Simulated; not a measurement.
Reactions of `BNB`.

Computed with an electronic-structure code on PBE0-D4/def2-TZVP structures; ΔE is electronic, products minus reactants. CBS: MP2 limit from def2 TZ/QZ plus the TZ coupled-cluster correction, frozen cores. This one scheme is used for every species, atoms too. DFT in def2-TZVPP. Open shells (•) are unrestricted, without spin–orbit coupling. For As, Br, Ge outer-core shells are correlated without core-valence functions, so the limit isn't a true one: a few kJ/mol of doubt a bond, and 10 to 20 or more in all where bonds break to atoms. Scalar relativity is left out up to krypton. Each species was taken in one conformer, which may not be the lowest. Close contacts that the SMILES don't draw, and that count in the energies: H···B 1.36 Å in `B[As](C)[SiH3]`; O···B 1.66 Å in `BC(O)O`; B···O 1.72 Å in `BOC(B)O`.

| reaction | HF/CBS(def2) (kcal/mol) | ωB97X-V (kcal/mol) |
| --- | --- | --- |
| `BNB` + HBr → `BBr` + `BN` | 5.4 | 3.8 |
| `BNB` + `F[SiH2]F` → `B[SiH](F)F` + `BN` | 34.3 | 31.2 |
| `BNB` + `C[AsH][SiH3]` → `B[As](C)[SiH3]` + `BN` | 34.6 | 15.6 |
| `BNB` + `CBCl` → `BB(C)Cl` + `BN` | 30.9 | 27.2 |
| `BNB` + `[SiH3]C[AsH2]` → `B[AsH]C[SiH3]` + `BN` | 23.8 | 19.3 |
| `BNB` + `[NH2][GeH3]` → `B[NH][GeH3]` + `BN` | -8.0 | -10.9 |
| `BNB` + `O[Si](O)(O)O` → `BO[Si](O)(O)O` + `BN` | -6.5 | -6.7 |
| `BNB` + H• → `B[N]B`• + H₂ | 1.6 | 0.5 |
| `BNB` + `CCCO` → `BOCCC` + `BN` | -10.2 | -12.1 |
| `BNB` + `BC(O)O` → `BOC(B)O` + `BN` | -5.7 | -4.6 |

(1) Give the CCSD(T)/CBS values in the same order. (Best estimate.)

Largest T1 diagnostic: 0.024, for `B[N]B`•.

Answers

(1) Computed: 3.2, 32.3, 13.9, 27.8, 18.2, -10.9, -6.2, 2.0, -11.8, -4.4 kcal/mol.

Wall-clock times of runs on species here (2 to 14 atoms): PBE0-D4/def2-TZVPP single point (22 runs), 0.05 to 5.5 s each; PBE0-D4/def2-TZVP vibrational analysis (19 runs), 0.15 s to 4.1 min each. They ran on 2 to 4 threads of various AMD EPYC, Arm Neoverse and Intel Xeon processors (where recorded). Some hosts were shared with other jobs. The program was a development build.
